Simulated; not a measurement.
Si III, configuration [Ne] 3s2.

Calculated with a radial shooting solver on a logarithmic mesh with Libxc functionals: non-relativistic Kohn-Sham, r2SCAN, spin-polarised, spherical densities, point nucleus; meta-GGA in the generalised Kohn-Sham scheme.

Energy parts (eV):
part                      energy
total                  -7848.819
kinetic                 7838.321
electron-nucleus      -18457.646
Hartree                 3320.414
exchange-correlation    -549.908

Orbitals (lengths in bohr, moments of r in powers of bohr):
orbital  occ.  eigenvalue (eV)   <1/r>    <r^2>      <r^4>
1s          2        -1814.358   13.57  0.01677  0.0007295
2s          2        -164.1661   2.582   0.3832     0.2709
2p          6        -119.0599   2.463   0.3612     0.2896
3s          2         -28.6587  0.6851    4.423      30.70

The highest occupied level is 3s at -28.659 eV. For comparison, the ionisation energy in NIST's Atomic Spectra Database is 33.493 eV (measured). In exact Kohn-Sham theory the highest level is minus the ionisation energy, but local and semilocal functionals leave it too shallow, through self-interaction and a potential that decays too fast; potentials with the right tail come closer. Virial ratio -V/T = 2.00134. Summed over all electrons, <r^2> = 11.81 bohr^2, which gives a Langevin (diamagnetic) susceptibility term of -9.36 x 10^-6 cm^3/mol. The electron density at the nucleus is 1770 e/bohr^3. The density falls to 0.001 e/bohr^3 at r = 3.44 bohr.

The calculation behind this took 0.12 s of wall time on one thread (processor not recorded).
